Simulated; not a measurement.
Cartesian coordinates in Å:
```
C 0.326 -1.265 1.438
O 0.573 0.055 1.051
Zn 0.041 0.819 -0.453
N -0.382 1.818 -1.902
H -0.745 -1.490 1.536
H 0.785 -1.437 2.418
H 0.757 -2.002 0.744
H -1.368 1.988 -2.051
H 0.014 1.514 -2.781
```

Charge 0, multiplicity 1.

(1) List the ωB97M-V/def2-TZVPP orbital energies in eV. (Best estimate.)

Results:

(1) The calculation gave: Occupied: -9465.27, -1156.51, -1016.97, -1016.96, -1016.84, -525.15, -393.88, -282.17, -136.42, -91.81, -91.79, -91.64, -29.72, -25.59, -21.05, -17.46, -17.37, -17.22, -17.07, -17.07, -15.15, -14.62, -14.36, -13.85, -12.63, -10.23, -9.70, -9.45. Lowest empty: 0.82, 1.44, 1.80, 2.77, 3.93, 4.59, 4.95, 5.26.

Wall-clock times of runs on this molecule (9 atoms): B97M-V/def2-TZVPP single point, 2.2 s; wB97M-V/def2-TZVPP single point, 3.1 s. They ran on 4 threads of AMD EPYC 9R45. The hosts were shared, and the program was a development build.
